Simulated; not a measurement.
Ideal-gas functions of `[NH2][Ga]1[CH2][Se]1` at 600 K and 1 bar, from a frequency run at PBE0-D4/def2-TZVP.

Molar mass 178.73 g/mol, point group C1 (symmetry number 1), electronic degeneracy 1, moments of inertia 54.591, 313.041, 364.122 u Å². Harmonic wavenumbers (cm⁻¹, unscaled): 121, 137, 247, 282, 327, 441, 629, 686, 767, 781, 897, 954, 1398, 1559, 3133, 3223, 3611, 3718.

Use S(trans) = R[1.5 ln M + 2.5 ln T − 1.1517]; rotational temperatures θ = 24.2544 K / I; S(rot) = R[ln(√π/σ · √(T³/θAθBθC)) + 1.5]; for each mode x = 1.438777 ν̃/T, S = R[x/(eˣ − 1) − ln(1 − e⁻ˣ)] and H = RT x/(eˣ − 1); 1 cm⁻¹ = 0.0119627 kJ/mol; R = 8.31446 J/(mol·K).

Q: By hand: the entropy, in J/(mol·K).

A: Translation 188.1. Rotation: θ = 0.4443, 0.0775, 0.0666 K, giving 122.3. Vibration, mode by mode: 18.63, 17.61, 12.79, 11.72, 10.55, 8.23, 5.64, 5.05, 4.33, 4.22, 3.38, 3.04, 1.31, 0.96, 0.04, 0.03, 0.01, 0.01, in all 107.5. Electronic 0.0. Sum 417.9 J/(mol·K).

Q: By hand: H − E and G − E in kJ/mol, counted from the electronic energy.

A: Zero-point energy ½ × 22911 × 0.0119627 = 137.0; thermal vibration 33.1; translation, rotation and pV give 4 RT = 20.0. H − E = 190.1 kJ/mol, and G − E = 190.1 − 600 × 417.9/1000 = -60.6 kJ/mol.

Vibration gives 26 % of the entropy, 36.2 J/(mol·K) of it from the modes under 150 cm⁻¹: soft modes count most, and the harmonic formula is weakest for them. The sum counts one conformer and one mirror image; others add a mixing term.

Wall times of runs on this molecule (8 atoms): PBE0-D4/def2-TZVP relaxation, 32 s; PBE0-D4/def2-TZVP vibrational analysis, 2 min. They ran on 4 threads of Arm Neoverse V2. The hosts were shared with other jobs. The program was a development build.
